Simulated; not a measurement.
Results of a calculation; reference values are marked as such.
All-electron atom: Tb III in [Kr] 4d10 4f9 5s1 5p6 6s1 (not the ground configuration). Code: a radial shooting solver on a logarithmic mesh with Libxc functionals. Model: scalar-relativistic Kohn-Sham, RPBE, spin-polarised, spherical densities, finite nucleus; open shells are filled with parallel spins first (spin-orbit coupling, left out, can overturn this in heavy ions); Fermi nuclear charge, rms radius 5.06 fm.

Local quantities along the radius. ELF = 1/(1 + alpha^2) is the electron localisation function; alpha = (tau - tau_W)/tau_unif compares the Pauli kinetic energy density with that of the uniform gas (summed over spins); -r V(r) is the screened charge that the Kohn-Sham potential of spin up presents (atomic units). tau is taken from the large components.

r (bohr)    ELF    alpha  -r V(r)
0.001402  0.999  0.02488    64.53
0.001632  0.999  0.02570    64.44
0.0019    0.999  0.02681    64.33
0.002211  0.999  0.02828    64.22
0.002575  0.999  0.03019    64.08
0.002997  0.999  0.03269    63.91
0.003489  0.999  0.03595    63.73
0.00403   0.998  0.03997    63.53
0.004691  0.998  0.04558    63.28
0.005461  0.997  0.05314    62.99
0.006358  0.996  0.06354    62.66
0.007401  0.994  0.07814    62.29
0.008616  0.990  0.09919    61.85
0.01003   0.983   0.1304    61.36
0.01158   0.970   0.1748    60.83
0.01349   0.942   0.2471    60.20
0.0157    0.885   0.3612    59.48
0.01828   0.775   0.5391    58.67
0.02128   0.610   0.7988    57.77
0.02477   0.444    1.118    56.74
0.02884   0.344    1.380    55.61
0.0333    0.331    1.420    54.43
0.03877   0.402    1.219    53.07
0.04514   0.536   0.9305    51.59
0.05255   0.666   0.7086    49.95
0.06117   0.736   0.5986    48.17
0.07121   0.733   0.6038    46.23
0.0829    0.643   0.7445    44.13
0.09574   0.488    1.024    42.01
0.1115    0.356    1.344    39.65
0.1298    0.360    1.334    37.20
0.1511    0.500   0.9991    34.70
0.1759    0.666   0.7088    32.12
0.2047    0.740   0.5921    29.49
0.2383    0.693   0.6659    26.85
0.2752    0.489    1.023    24.33
0.3204    0.256    1.705    21.68
0.373     0.270    1.643    19.17
0.4343    0.513   0.9736    16.76
0.5056    0.697   0.6594    14.41
0.5886    0.720   0.6234    12.22
0.6852    0.630   0.7657    10.28
0.7913    0.471    1.060    8.698
0.9212    0.336    1.406    7.309
1.072     0.332    1.418    6.200
1.248     0.436    1.138    5.314
1.453     0.530   0.9415    4.587
1.692     0.518   0.9645    3.991
1.97      0.385    1.265    3.509
2.275     0.225    1.857    3.165
2.648     0.157    2.313    2.925
3.083     0.245    1.755    2.816
3.589     0.530   0.9415    2.697
4.178     0.805   0.4918    2.505
4.864     0.924   0.2866    2.458
5.663     0.963   0.1966    2.554
6.54      0.969   0.1774    2.397
7.613     0.954   0.2192    2.235
8.863     0.872   0.3824    2.120

On this mesh the ELF has minima near r = 0.033, 0.11, 0.32, 1.1, 2.6 bohr, which separate the shells, and maxima near 0.061 (0.74), 0.20 (0.74), 0.59 (0.72), 1.5 (0.53), 6.5 (0.97).

Cost: the calculation behind this took 0.36 s of wall time on one thread (processor not recorded).
